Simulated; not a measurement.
The same ligand exchange along the group B, Al, In.

Program: an electronic-structure code. Geometries: PBE0-D4/def2-TZVP. ΔE: electronic, gas phase. CCSD(T)/CBS is the MP2 limit (def2-TZVPP, def2-QZVPP) plus CCSD(T) − MP2 in def2-TZVPP, frozen cores. This one scheme is used for every species. def2 core potentials past Kr. For In outer-core shells are correlated without core-valence functions, which leaves a few kJ/mol of doubt a bond. Each species was taken in one conformer, which may not be the lowest.

(1) Order these by ΔE at CCSD(T)/CBS, lowest first. (Best estimate.)
A. `FB(F)Cl` + ethanol → `CCOB(F)F` + HCl
B. `[F][Al]([F])[Cl]` + ethanol → `CC[O][Al]([F])[F]` + HCl
C. `[F][In]([F])[Cl]` + ethanol → `CC[O][In]([F])[F]` + HCl

Largest T1 diagnostic: 0.017, for `CC[O][In]([F])[F]`.

## Answers

(1) A (-60.9 kJ/mol), B (+23.7 kJ/mol), C (+78.2 kJ/mol).

Wall times of runs on species here: PBE0-D4/def2-TZVP vibrational analysis (8 runs), 1.5 s to 4.2 min each. They ran on 2 to 4 threads of various Arm Neoverse processors (where recorded). Some shared hosts; development build.
